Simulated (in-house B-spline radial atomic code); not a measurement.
Radial electron density of neutral californium, [Rn] 5f10 7s2. Level of theory: scalar-relativistic (X2C) revTPSS, spin-polarised, spherical fractional occupations, Fermi nucleus of rms radius 5.84348 fm; calculated with an all-electron radial atomic-structure program (B-spline basis).

One-electron X2C: radii and densities carry no picture-change correction, so inner-shell <1/r> comes out high (for 1s by about 2 % at Z = 33, 5 % at 54, 10 % at 75, 30 % at 118) and <r> low.

Columns: r (bohr), 4πr²n(r) (electrons per bohr), bar.

```
0.000204    9.482 ##
0.000259    12.61 ###
0.000328    16.55 ####
0.000416    21.56 #####
0.000527    27.81 ######
0.000668    35.62 ########
0.000847    45.24 ##########
 0.00107    56.67 #############
 0.00136    70.52 ################
 0.00172    86.03 ###################
 0.00219    103.5 #######################
 0.00277      121 ###########################
 0.00351    137.4 ###############################
 0.00445    150.4 ##################################
 0.00565    157.3 ###################################
 0.00716    156.2 ###################################
 0.00907    147.2 #################################
  0.0115    134.3 ##############################
  0.0146    125.6 ############################
  0.0185    130.6 #############################
  0.0234    152.6 ##################################
  0.0297    182.2 #########################################
  0.0376    196.8 ############################################
  0.0477    182.7 #########################################
  0.0605    157.7 ###################################
  0.0767    159.3 ####################################
  0.0972    185.6 #########################################
   0.123    183.3 #########################################
   0.156    139.7 ###############################
   0.198    121.5 ###########################
   0.251    140.3 ###############################
   0.318      123 ############################
   0.403    72.43 ################
   0.511    49.75 ###########
   0.648    47.05 ###########
   0.821    35.75 ########
    1.04    23.05 #####
    1.32    15.15 ###
    1.67    8.981 ##
    2.12    4.171 #
    2.69    1.744 
    3.41    0.911 
    4.32   0.5474 
    5.48   0.2534 
    6.94  0.07503 
     8.8  0.01344 
    11.2 0.001206 
    14.1 5.895e-05
```

On this grid the curve has 4 maxima, near 0.00565, 0.0376, 0.0972, 0.251 bohr.

The 7s up radial function P(r) = rR(r), positive near the nucleus:

| r (bohr) | P |
| --- | --- |
| 0.000204 | 0.01428 |
| 0.000328 | 0.01883 |
| 0.000527 | 0.02433 |
| 0.000847 | 0.03084 |
| 0.00136 | 0.03805 |
| 0.00219 | 0.04502 |
| 0.00351 | 0.04929 |
| 0.00565 | 0.04646 |
| 0.00907 | 0.03006 |
| 0.0146 | -0.004763 |
| 0.0234 | -0.04755 |
| 0.0376 | -0.05772 |
| 0.0605 | 0.01166 |
| 0.0972 | 0.08452 |
| 0.156 | -0.02185 |
| 0.251 | -0.1042 |
| 0.403 | 0.1252 |
| 0.648 | 0.0311 |
| 1.04 | -0.2572 |
| 1.67 | 0.07346 |
| 2.69 | 0.5165 |
| 4.32 | 0.4945 |
| 6.94 | 0.1867 |
| 11.2 | 0.02291 |

Timing: the run behind this took 0.58 s of wall time on one thread (processor not recorded).
